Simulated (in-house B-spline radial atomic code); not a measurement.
Whole-atom quantities along the 38-electron series, configuration 1s2 2s2 2p6 3s2 3p6 3d10 4s2 4p6 4d3/2(2). Breit and QED terms are first order and not part of the total energy; the density at the nucleus is averaged over the nuclear charge. Computed with a B-spline radial code for spherical atoms: Dirac-Hartree-Fock, jj configuration that fills j = l - 1/2 first, finite nuclei.

For ions that NIST doesn't list, the configuration is carried over from the isoelectronic series.

```
  ion    Z  E/Z² (Eh)  Σ<r²> (bohr²)  n(0)/Z³ (bohr⁻³)  Lamb diamagnetic shielding (ppm)  repulsion over attraction  Breit energy (eV)  vacuum polarisation (eV)
Lr65+  103    -3.2145         1.0757            12.262                           14718.2                   0.062559             1450.5                   -437.32
Rf66+  104    -3.2303         1.0465            12.968                           14996.7                   0.061677            1503.64                   -466.46
Db67+  105    -3.2464         1.0183            13.723                           15282.8                     0.0608             1558.5                   -497.68
Sg68+  106    -3.2628        0.99105            14.533                           15576.7                   0.059929            1615.16                   -531.13
Bh69+  107    -3.2794        0.96474              15.4                           15879.1                   0.059063            1673.69                      -567
Hs70+  108    -3.2963        0.93931            16.362                           16190.8                   0.058201            1734.22                   -605.66
Mt71+  109    -3.3135        0.91473            17.249                           16509.8                   0.057349            1796.62                   -646.35
Ds72+  110    -3.3311        0.89095            18.246                           16839.3                     0.0565            1861.18                   -690.27
Rg73+  111          ?              ?                 ?                                 ?                          ?                  ?                         ?
Cn74+  112    -3.3673        0.84565            20.592                           17532.3                   0.054805            1997.22                   -788.96
Fl76+  114          ?              ?                 ?                                 ?                          ?                  ?                         ?
Mc77+  115          ?              ?                 ?                                 ?                          ?                  ?                         ?
Lv78+  116    -3.4448        0.76326            26.398                           19066.7                   0.051448            2299.59                  -1035.53
Ts79+  117    -3.4653         0.7442            28.168                           19486.8                   0.050612            2382.32                  -1109.88
Og80+  118    -3.4865        0.72571            30.079                           19923.3                   0.049776            2468.21                  -1190.18
```

**Question.** Fill in the row of Rg73+.

**Answer.** E/Z² (Eh): -3.349; Σ<r²> (bohr²): 0.86793; n(0)/Z³ (bohr⁻³): 19.405; Lamb diamagnetic shielding (ppm): 17180.6; repulsion over attraction: 0.05565; Breit energy (eV): 1928.07; vacuum polarisation (eV): -738.

**Question.** Fill in the row of Fl76+.

**Answer.** E/Z² (Eh): -3.4051; Σ<r²> (bohr²): 0.80317; n(0)/Z³ (bohr⁻³): 23.259; Lamb diamagnetic shielding (ppm): 18272.2; repulsion over attraction: 0.053124; Breit energy (eV): 2142.98; vacuum polarisation (eV): -902.92.

**Question.** Fill in the row of Mc77+.

**Answer.** E/Z² (Eh): -3.4247; Σ<r²> (bohr²): 0.7829; n(0)/Z³ (bohr⁻³): 24.808; Lamb diamagnetic shielding (ppm): 18662.9; repulsion over attraction: 0.052283; Breit energy (eV): 2219.92; vacuum polarisation (eV): -967.

**Question.** With what power of Z does the column «Breit energy (eV)» change over this range?

**Answer.** A fit of the logarithm of its size against log Z from Z = 103 to 118 has slope 3.91.

Time and hardware: 15 timed runs behind this took 0.33 to 0.91 s of wall time each (median 0.51 s), on one thread (processor not recorded).
